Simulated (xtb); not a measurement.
H3BN, charge +1, triplet, at a GFN2-xTB geometry of the parent state (a state made from the parent by changing its charge; the spin is typed, not shown lowest); GFN2-xTB run with xtb 6.7.1.

Here is a job for xtb.
```
$ xtb mol.xyz --gfn 2 --chrg 1 --uhf 2 --json

# file mol.xyz
5

B      0.77274276    -0.10346792    -0.02056423
N     -0.50925005     0.06818704     0.01355216
H      1.91224049    -0.25604321    -0.05088855
H     -0.99314779     0.95635686     0.18809375
H     -1.21805614    -0.66028335    -0.12924918
```

Output, abridged:

```
   ID    Z sym.   atoms
    1    5 B      1
    2    7 N      2
    3    1 H      3-5

           -------------------------------------------------
          |                Calculation Setup                |
           -------------------------------------------------

           -------------------------------------------------
          |                 G F N 2 - x T B                 |
           -------------------------------------------------

          ...................................................
          :                      SETUP                      :
          :.................................................:
          :  # basis functions                  11          :
          :  # atomic orbitals                  11          :
          :  # shells                            7          :
          :  # electrons                        10          :
          :  max. iterations                   250          :
          :  Hamiltonian                  GFN2-xTB          :
          :  restarted?                      false          :
          :  GBSA solvation                  false          :
          :  PC potential                    false          :
          :  electronic temp.          300.0000000     K    :
          :  accuracy                    1.0000000          :
          :  -> integral cutoff          0.2500000E+02      :
          :  -> integral neglect         0.1000000E-07      :
          :  -> SCF convergence          0.1000000E-05 Eh   :
          :  -> wf. convergence          0.1000000E-03 e    :
          :  Broyden damping             0.4000000          :
          :  net charge                          1          :
          :  unpaired electrons                  2          :
          ...................................................

 iter      E             dE          RMSdq      gap      omega  full diag
   1     -4.8752219 -0.487522E+01  0.134E+01    2.13       0.0  T
   2     -4.8998212 -0.245993E-01  0.737E+00    1.23       1.0  T
   3     -5.0086238 -0.108803E+00  0.686E+00    1.59       1.0  T
   4     -5.0648952 -0.562714E-01  0.390E+00    1.41       1.0  T
   5     -5.0702543 -0.535911E-02  0.341E+00    1.43       1.0  T
   6     -5.0750211 -0.476679E-02  0.234E+00    1.49       1.0  T
   7     -5.0692394  0.578167E-02  0.284E+00    1.44       1.0  T
   8     -5.0854418 -0.162024E-01  0.180E+00    1.47       1.0  T
   9     -5.0942786 -0.883676E-02  0.361E-01    1.47       1.0  T
[...]
         :: total energy              -5.001989640929 Eh    ::
[...]
         9                         -0.0426578              -1.1608
        10                         -0.0072568              -0.1975
        11                          0.6638280              18.0637
      -------------------------------------------------------------
                  HL-Gap            0.0542111 Eh            1.4752 eV
             Fermi-level           -0.6136692 Eh          -16.6988 eV

     #   Z          covCN         q      C6AA      α(0)
     1   5 B        1.785     0.209    37.817    12.957
     2   7 N        2.559    -0.078    22.790     7.090
     3   1 H        0.945     0.309     0.683     1.292
     4   1 H        0.859     0.281     0.774     1.379
     5   1 H        0.859     0.281     0.774     1.379

 Mol. C6AA /au·bohr⁶  :        179.203849
 Mol. C8AA /au·bohr⁸  :       4841.912689
 Mol. α(0) /au        :         24.095521

Wiberg/Mayer (AO) data.
largest (>0.10) Wiberg bond orders for each atom

 ---------------------------------------------------------------------------
     #   Z sym  total        # sym  WBO       # sym  WBO       # sym  WBO
 ---------------------------------------------------------------------------
     1   5 B    2.179 --     2 N    1.502     3 H    0.580
     2   7 N    3.236 --     1 B    1.502     5 H    0.860     4 H    0.860
     3   1 H    0.600 --     1 B    0.580
     4   1 H    0.913 --     2 N    0.860
     5   1 H    0.913 --     2 N    0.860
 ---------------------------------------------------------------------------

Topologies differ in total number of bonds
Writing topology from bond orders to xtbtopo.mol

molecular dipole:
                 x           y           z       tot (Debye)
 q only:        0.323      -0.043      -0.009
   full:        0.441      -0.059      -0.012       1.132
molecular quadrupole (traceless):
                xx          xy          yy          xz          yz          zz
 q only:        6.132      -1.103      -2.034      -0.220       0.422      -4.098
  q+dip:        8.039      -1.421      -2.499      -0.283       0.622      -5.541
   full:        7.040      -1.341      -2.845      -0.267       0.276      -4.195

           -------------------------------------------------
          | TOTAL ENERGY               -5.001989640929 Eh   |
          | GRADIENT NORM               0.113964416349 Eh/α |
          | HOMO-LUMO GAP               1.475160021832 eV   |
           -------------------------------------------------

normal termination of xtb
```
